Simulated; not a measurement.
Reactions of C2H7AlSi, SMILES `C[SiH]1[CH2][AlH]1`.

Program: an electronic-structure code. Geometries: PBE0-D4/def2-TZVP. ΔE: electronic, gas phase. CCSD(T)/CBS adds triple-zeta CCSD(T) − MP2 to the extrapolated MP2 energy (def2 sets, frozen cores). This one scheme is used for every species. Functionals use def2-TZVPP. def2 core potentials past Kr. For Ge, I outer-core shells are correlated without core-valence functions, which leaves a few kJ/mol of doubt a bond. Scalar relativity is left out up to krypton. Each species was taken in one conformer, which may not be the lowest.

```csv
reaction,MP2/CBS(def2) (kJ/mol),PBE0-D4 (kJ/mol),HF/CBS(def2) (kJ/mol),r2SCAN-D4 (kJ/mol)
`C[SiH]1[CH2][AlH]1` + `CSC(C)C` → `[CH2]1[AlH][SiH2]1` + `CCSC(C)C`,40,40,34,42
`C[SiH]1[CH2][AlH]1` + `C[SiH3]` → `C[SiH2][SiH]1[CH2][AlH]1` + CH₄,-21,-31,-8,-28
`C[SiH]1[CH2][AlH]1` + `C[NH][GeH3]` → `C[N](C)[GeH3]` + `[CH2]1[AlH][SiH2]1`,69,66,64,68
`C[SiH]1[CH2][AlH]1` + `SBS` → `CSBS` + `[CH2]1[AlH][SiH2]1`,49,46,44,48
`C[SiH]1[CH2][AlH]1` + `[SiH3][SiH2]I` → `[SiH3][SiH2][SiH]1[CH2][AlH]1` + `CI`,117,102,123,105
```

**Question.** Give the CCSD(T)/CBS values in the same order. (Best estimate.)

**Answer.** The program gave: 38, -24, 66, 47, 107 kJ/mol.

Largest T1 diagnostic: 0.014, for `SBS`.

Wall times of runs on species here: PBE0-D4/def2-TZVP vibrational analysis (11 runs), 1.7 s to 4.4 min each. They ran on 2 to 4 threads of various AMD EPYC, Arm Neoverse and Intel Xeon processors (where recorded). Some shared hosts; development build.
